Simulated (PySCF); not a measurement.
# $^{31}$P chemical shifts

[PySCF 2.14.0 with density-fitted response routines: σ from GIAO-PBE0/pcSseg-1; geometry from GFN2-xTB; single conformer; averaged over atoms made equivalent by symmetry, fast rotation or ring inversion; no relativistic terms; no solvent model]

Shieldings were converted by a linear fit to measured shifts: $^{31}$P (scatter 18.1 ppm rms vs H3PO4, solution or neat liquid). Occasional misses reach two or three times the rms, and more in compound classes unlike the fitted ones.

Question: Give the $^{31}$P shifts of `COC(=O)c1pccc(C)p1`, `C=C[P@@]1(=S)C[C@H]1C`, `C=CP(C)(=S)C=C`.

Answer: 
```json
{"compound": "[CH3:1][O:2][C:3](=[O:4])[c:5]1[p:6][cH:7][cH:8][c:9]([CH3:10])[p:11]1", "environment": "P11: phosphorus bonded to 2 C, in a 6-membered ring", "δ (ppm)": "251.4"}
{"compound": "[CH3:1][O:2][C:3](=[O:4])[c:5]1[p:6][cH:7][cH:8][c:9]([CH3:10])[p:11]1", "environment": "P6: phosphorus bonded to 2 C, in a 6-membered ring", "δ (ppm)": "239.9"}
{"compound": "C=C[P@@]1(=S)C[C@H]1C", "environment": "phosphorus bonded to 3 C, S, in a 3-membered ring", "δ (ppm)": "-66.3"}
{"compound": "C=CP(C)(=S)C=C", "environment": "phosphorus bonded to 3 C, S", "δ (ppm)": "21.7"}
```

Question: Match the shifts 223.2, 45.6, 15.4, -66.1 ppm to `CC[P@@]1(=S)C=C1C`, `COC(=O)c1cpc(C)pc1`, `C=C[C@@H]1CC[P@H]1=S`, `C[P@@]1(=O)CCC=C1[SiH3]`.

Answer: 223.2: COC(=O)c1cpc(C)pc1 (phosphorus bonded to 2 C, in a 6-membered ring); 45.6: C[P@@]1(=O)CCC=C1[SiH3] (phosphorus bonded to 3 C, O, in a 5-membered ring); 15.4: C=C[C@@H]1CC[P@H]1=S (phosphorus bonded to 2 C, S, H, in a 4-membered ring); -66.1: CC[P@@]1(=S)C=C1C (phosphorus bonded to 3 C, S, in a 3-membered ring).

Cost: 7 timed runs behind this (PBE0/pcSseg-1 NMR shielding; inputs of 16 to 19 atoms) took 20 to 96 s of wall time each (median 48 s), on one thread of Arm Neoverse V1 or Arm Neoverse V2 (where recorded). Some hosts were shared with other jobs.
